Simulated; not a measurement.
Candidate structures and what became of them. Ge(OH)4, drawn as [OH][Ge]([OH])([OH])[OH]. Multiplicity 1 throughout.

Start A:

```xyz
9

O      0.4557     1.3709    -0.9268
Ge     0.0239    -0.0135     0.0037
O     -1.1494     0.3052     1.2243
O     -0.6604    -1.1791    -1.0665
O      1.4603    -0.5467     0.7812
H     -0.1761     1.6541    -1.5846
H     -0.8036     0.6464     2.0476
H     -1.3939    -1.6801    -0.7131
H      2.2435    -0.5572     0.2342
```
Charge 0, spin multiplicity 1.

The numbers are results of PBE/def2-TZVP, restricted as run, not measurements.

|  | start | first stationary point | final structure | point group; torsions O1-Ge2-O3-H7, O1-Ge2-O4-H8 (°) | ΔE (kcal/mol) |
|---|---|---|---|---|---|
| A | reference geometry (rough xTB geometry) | minimum | same bonds | S4; -90, -153 | 0.0 |
| B | torsions set: O1-Ge2-O3-H7 = 180 deg, O1-Ge2-O4-H8 = 90 deg | minimum | same bonds | S4; 153, 90 | 0.0 |
| C | torsions set: O1-Ge2-O3-H7 = 90 deg, O1-Ge2-O4-H8 = 90 deg | minimum | same bonds | S4; 153, 90 | 0.0 |
| D | torsions set: O1-Ge2-O3-H7 = 60 deg, O1-Ge2-O4-H8 = 180 deg | minimum | same bonds | C1; 59, 172 | 1.3 |
| E | torsions set: O1-Ge2-O3-H7 = 120 deg, O1-Ge2-O4-H8 = 0 deg | minimum | same bonds | S4; 153, 89 | 0.0 |

ΔE is the electronic energy of the final structure above the lowest one found. Bonds are judged by distance (1.2 times the sum of covalent radii, 1.32 for bridging hydrogen, 1.5 where pieces are held stiffly; atoms across a flat four-ring of two O, N, S or halogen bridges, and doubly bridged s-block atoms, are not joined). An optimiser finds the nearest stationary point, so a lower structure may exist.
